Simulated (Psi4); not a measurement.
AlF$_{2}$, doublet, geometry from GFN2-xTB (such geometries of metal compounds can be far from the true shape).

Input for Psi4:
```
memory 2 GB

molecule {
0 2
Al   -0.00451449    0.34922303    0.00195349
F     1.55484400   -0.23215983   -0.00125071
F    -1.54832307   -0.27227344   -0.00157100
}

set {
  basis cc-pvtz
  reference uhf
  freeze_core true
}

energy('ccsd')
print_variables()
```

Task: Predict the nuclear repulsion energy from CCSD/cc-pVTZ run with Psi4 1.11.

Result: 88.2175 Eh

Task: What number of basis functions does CCSD/cc-pVTZ give?

Result: 94

Task: What is the computed SCF-reference <S^2> (CCSD/cc-pVTZ)?

Result: 0.752

The <S^2> belongs to the state on which the SCF converged, which isn't shown to be the lowest. The nuclear repulsion energy follows from the geometry alone, and the number of basis functions from the elements and the basis set.
